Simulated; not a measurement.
Coupled-cluster diagnostics for Si5Mo2⁺.

Geometry of the doublet (r2SCAN-D4/def2-SVP):

Cartesian coordinates in Å:
```
Mo -0.6249 -0.4900 -2.2595
Mo 0.3104 1.2056 -1.2543
Si 0.7125 -1.0781 2.1146
Si -1.9638 0.1480 -0.2824
Si -0.3793 1.0064 1.2425
Si 0.1102 -1.2865 -0.0883
Si 1.8349 0.4947 0.5274
```

In the def2 sets Mo takes a core potential; there is no spin–orbit coupling. Correlated methods freeze 25 core orbitals; core or outer-core shells of Mo are correlated, in sets that lack core-valence functions. Another isomer (doublet) lies 0.34 eV lower at PBE0-D4/def2-TZVP; other spin states weren't run for this one.

**Question.** Estimate the CCSD(T) correlation energy, the shares of MP2 and (T), T1 and the reference's ⟨S²⟩ for: charge 1, doublet, own geometry in def2-SVP; and the rough time on 4 threads of Arm Neoverse N1 on a shared host.

**Answer.** 
```
                          state     basis  correlation (eV)  MP2 share (%)  (T) share (%)     T1  ⟨S²⟩ (pure)  wall time                      remarks
charge 1, doublet, own geometry  def2-SVP           -33.301           89.7            8.1  0.097  4.50 (0.75)    6.5 min  large T1, spin-contaminated
```
Customary marks for T1 are 0.02 (closed shells), 0.045 (open shells) and about 0.05 (3d metals). T1 exceeds 0.02 in 1 of 1 rows and 0.045 in 1; the higher it lies, the less the single-reference result can be trusted.
